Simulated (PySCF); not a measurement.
The numbers below are computed, except where a source is named.
AsH2S2O2

The system: AsH2S2O2, a small molecule; neutral, doublet. The structure, one conformer, was relaxed in the gas phase by PBE0-D3(BJ)/def2-SVP. No frequency run checks that it is a minimum.

SMILES: [O][As](=O)(S)S

```xyz
7

As    0.359    0.847    0.126
O    -0.636    1.798    0.963
O     1.811    1.016   -0.550
S     0.261   -1.325    1.074
S    -0.985   -0.458   -1.346
H     1.304   -1.722    0.307
H    -2.081   -0.190   -0.597
```
Atoms count from 1 in this order.

EPR values by unrestricted B3LYP, IGLO-III on O S, def2-TZVP-core on As, pcH-1 on H (-core: s and p functions uncontracted, three tight s functions added).

(1) Predict g and the largest hyperfine couplings. Where does the spin sit?

(2) How do the isotropic couplings move with BHandHLYP?

Answers

(1) g = 2.0027, 2.0083, 2.0137. The spin sits on S5 (54 %, bonded to 1 As + 1 H), S4 (54 %, bonded to 1 As + 1 H) by Mulliken populations.
```json
{"atom": "S5", "isotope": "33S", "isotropic (MHz)": "34.7", "dipolar, principal values (MHz)": "-55.1, -52.4, 107.5"}
{"atom": "S4", "isotope": "33S", "isotropic (MHz)": "34.7", "dipolar, principal values (MHz)": "-54.3, -51.7, 106.0"}
{"atom": "H7", "isotope": "1H", "isotropic (MHz)": "-23.8", "dipolar, principal values (MHz)": "-13.6, 0.3, 13.3"}
{"atom": "H6", "isotope": "1H", "isotropic (MHz)": "-23.5", "dipolar, principal values (MHz)": "-13.4, 0.4, 13.1"}
{"atom": "As1", "isotope": "75As", "isotropic (MHz)": "6.9", "dipolar, principal values (MHz)": "-5.4, 2.0, 3.3"}
{"atom": "O2", "isotope": "17O", "isotropic (MHz)": "-0.1", "dipolar, principal values (MHz)": "-1.7, 0.1, 1.6"}
```

(2) S5 34.7 to 47.0 MHz, S4 34.7 to 46.9 MHz, H7 -23.8 to -27.0 MHz, H6 -23.5 to -26.4 MHz.

Hyperfine couplings lack scalar relativity, which matters from Cu on.

Of two timed runs behind this (inputs of 7 atoms), the shorter took 71 s of wall time and the longer 80 s, on one thread of Intel Xeon 6975P-C. The hosts were shared with other jobs, which can slow a run.
